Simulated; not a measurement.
All-electron atom: Kr in [Ar] 3d10 4s2 4p5.5 4d0.5 (fractional occupations, a model configuration). Calculated with a radial shooting solver on a logarithmic mesh with Libxc functionals: scalar-relativistic Kohn-Sham, PBE, spin-polarised, spherical densities, finite nucleus; open shells are filled with parallel spins first; Fermi nuclear charge, rms radius 4.1884 fm.

Radial electron density D(r) = 4 pi r^2 rho(r):

r (bohr),D(r) (e/bohr),spin D(r)
0.004425,6.688,-0.0000134
0.006143,11.13,-0.0000130
0.008528,17.66,0.0000102
0.01184,26.22,0.000116
0.01657,35.83,0.000491
0.023,43.02,0.00156
0.03192,44.52,0.00425
0.04432,40.19,0.00990
0.06152,36.97,0.0189
0.0854,43.13,0.0266
0.1186,52.88,0.0221
0.1659,48.06,0.00289
0.2303,32.75,0.00457
0.3197,31.77,0.0498
0.4438,37.14,0.0594
0.6161,25.73,0.00194
0.8552,10.57,0.0546
1.187,6.025,0.254
1.661,4.944,0.327
2.306,2.429,0.182
3.201,0.6041,0.0487
4.444,0.07731,0.0127
6.169,0.01558,0.0129
8.564,0.02581,0.0258
11.89,0.04231,0.0423
16.64,0.02857,0.0286
23.09,0.006421,0.00642
32.06,0.0003873,0.000387

D(r) has 4 maxima, at r = 0.0290, 0.129, 0.430, 13.0 bohr, and minima at 0.0601, 0.275, 6.42 bohr, inside which lie 2.06, 11.05, 35.53 electrons.

The run behind this took 0.29 s of wall time on one thread (processor not recorded).
